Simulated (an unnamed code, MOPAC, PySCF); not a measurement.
Noncovalent pair: CH2O (SMILES C=O) (first 4 atoms) with GeH4 (SMILES [GeH4]); geometry from B3LYP-D3(BJ)/def2-TZVP, rigid monomers moved along the line of their centres of mass till O2···Ge5 is 4.55 Å.
(charge 0, multiplicity 1):
| atom | x (Å) | y (Å) | z (Å) |
|---|---|---|---|
| C | 0.3917 | -0.2763 | -0.1906 |
| O | 0.8273 | 0.5195 | 0.5945 |
| H | -0.2521 | -1.1179 | 0.1281 |
| H | 0.6116 | -0.2092 | -1.2728 |
| Ge | -0.4287 | -0.3284 | 4.8867 |
| H | -0.9950 | -1.3033 | 3.8407 |
| H | -0.9153 | 1.0953 | 4.5939 |
| H | 1.1030 | -0.3886 | 4.8832 |
| H | -0.9464 | -0.7631 | 6.2712 |

Interaction energies are E(AB) − E(A) − E(B) at the monomers' geometry in the complex; basis-set methods are counterpoise corrected. Rows marked so take none.

Cores are frozen in the correlated methods. Filled d and f shells under p-block atoms count as core. CBS: X⁻³ extrapolation of the correlation energy, Hartree–Fock from the larger set. Rows in 3-21G, 6-31G*, STO-3G carry no dispersion term and start afresh at each structure (6-31G* with six Cartesian d functions); the Pople sets are all-electron and without relativity. MP2/6-31G* freezes PySCF's default core, which leaves 3d correlated. The state reached by PM7 isn't checked; PM7 holds dispersion and hydrogen-bond terms.

The values were computed with the unnamed code (Gaussian basis) for Hartree–Fock, density functionals and correlated methods; MOPAC for PM7 (differences of heats of formation); PySCF for 3-21G rows, 6-31G* rows, STO-3G rows, the dispersion terms. Each number belongs to the level named beside it.

Other levels give for the interaction energy: PBE/def2-TZVPPD -1.4; B3LYP/def2-TZVPPD -0.5; B3LYP-D3(BJ)/def2-TZVPPD -2.1; wB97M-V/def2-TZVPPD -2.2; MP2/CBS(aug-cc-pVDZ, aug-cc-pVTZ) + ΔCCSD(T)/aug-cc-pVDZ -2.3 kJ/mol.

**Question.** What do these common cheap choices give for the same quantity: PM7, HF/STO-3G (no counterpoise), HF/6-31G*, BP86/6-31G* (no counterpoise), B3LYP/3-21G (no counterpoise), B3LYP/6-31G*, MP2/6-31G*, MP2/6-31G* (no counterpoise)?

**Answer.** PM7 -1.1; HF/STO-3G (no counterpoise) -0.5; HF/6-31G* -1.0; BP86/6-31G* (no counterpoise) -2.3; B3LYP/3-21G (no counterpoise) -3.4; B3LYP/6-31G* -0.4; MP2/6-31G* -1.2; MP2/6-31G* (no counterpoise) -3.9 kJ/mol. They span -3.9 to -0.4 kJ/mol.

The unnamed code is a program for electronic structure.
